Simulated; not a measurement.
Results of a calculation; reference values are marked as such.
All-electron atom: Am2+ in [Rn] 5f7.

Level of theory: scalar-relativistic Kohn-Sham, PBE, spin-unpolarised, spherical densities, finite nucleus; Fermi nuclear charge, rms radius 5.9048 fm (a radial shooting solver on a logarithmic mesh with Libxc functionals).

Energy parts (Ry):
| part | energy |
|---|---|
| total | -60730.8399 |
| kinetic | 72310.9039 |
| electron-nucleus | -154462.9416 |
| Hartree | 22420.9659 |
| exchange-correlation | -999.7681 |

Orbitals (lengths in bohr, moments of r in powers of bohr):
orbital  occ.  eigenvalue (Ry)      <r^2>   <1/r>
1s          2        -9217.709  0.0002390   130.0
2s          2        -1745.866   0.003554   30.67
2p          6        -1434.915   0.003231   25.17
3s          2        -446.0707    0.02276   11.27
3p          6        -360.3717    0.02471   9.738
3d         10        -289.4055    0.02063   9.000
4s          2        -116.4540     0.1043   4.931
4p          6        -88.48013     0.1227   4.305
4d         10        -61.50775     0.1333   3.888
4f         14        -33.38478     0.1300   3.548
5s          2        -26.89018     0.4384   2.249
5p          6        -18.10143     0.5602   1.931
5d         10         -9.16483     0.7720   1.610
5f          7         -1.18057      2.181   1.021
6s          2         -4.72873      2.149  0.9517
6p          6         -2.68128      3.370  0.7445
6d          0         -0.96749      8.735  0.4573
7s          0         -1.08582      13.18  0.3639
7p          0         -0.71814      21.85  0.2816

The highest occupied level is 5f at -16.062 eV. For comparison, the ionisation energy in NIST's Atomic Spectra Database is 21.7 eV (semi-empirical). In exact Kohn-Sham theory the highest level is minus the ionisation energy, but local and semilocal functionals leave it too shallow, through self-interaction and a potential that decays too fast; potentials with the right tail come closer. The electron density at the nucleus is 8.752e+06 e/bohr^3 (large components only).

Beside tabulated values, note that spin-unpolarised runs miss the spin-polarisation part of the exchange energy of open shells, and scalar-relativistic runs lack spin-orbit coupling.

Time and hardware: the run behind this took 0.18 s on one thread of Arm Neoverse V2. The host was shared, so the time is rough.
